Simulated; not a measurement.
Reaction (substitution at a C–N bond): `CC(N)=S` + `O[SiH2]O` → `CC(=S)O[SiH2]O` + NH₃

Program: an electronic-structure code. Geometries: PBE0-D4/def2-TZVP. ΔE: electronic, gas phase. CCSD(T)/CBS adds triple-zeta CCSD(T) − MP2 to the extrapolated MP2 energy (def2 sets, frozen cores). This one scheme is used for every species. Functionals use def2-TZVPP. Each species was taken in one conformer, which may not be the lowest.

```csv
level,ΔE (kJ/mol)
ωB97X-V,54.0
ωB97M-V,53.7
MP2/def2-TZVPP,53.3
SCS-MP2/def2-TZVPP,52.1
HF/def2-QZVPP,62.6
MP2/def2-QZVPP,54.3
MP2/CBS(def2),55.3
CCSD/CBS(def2),54.3
```

(1) What does CCSD(T)/CBS give? (Estimate.)

Largest T1 diagnostic among the species: 0.016.

Results:

(1) Computed: +51.6 kJ/mol. The listed levels differ from it by 2.4, 2.1, 1.7, 0.5, 11.0, 2.7, 3.7, 2.7 kJ/mol.

In def2-TZVPP, CCSD(T) changes the Hartree–Fock value by −13.4 kJ/mol (the triples alone add −2.8 kJ/mol) and MP2 changes it by −9.7 kJ/mol. The D4 term adds −7.8 kJ/mol with B3LYP and −4.8 kJ/mol with PBE0; it sums over pairs of atoms, weighted by their polarisabilities, and B3LYP, whose exchange is more repulsive, gets the larger term.

B3LYP here is the variant with VWN-RPA as its local correlation; programs differ in this.

CCSD(T)/CBS has its own doubt, a few kJ/mol and more with outer-core shells, so smaller differences from it don't rank the levels.

Wall-clock times of runs on species here (4 to 12 atoms): PBE0-D4/def2-TZVPP single point (4 runs), 0.46 to 2.8 s each on 2 to 4 threads, plus one NVIDIA H100 GPU for one of the runs; PBE0-D4/def2-TZVP vibrational analysis (3 runs), 7.5 s to 1.7 min each on 2 to 4 threads. They ran on various AMD EPYC and Arm Neoverse processors. The hosts and some GPUs were shared with other jobs. The program was a development build.
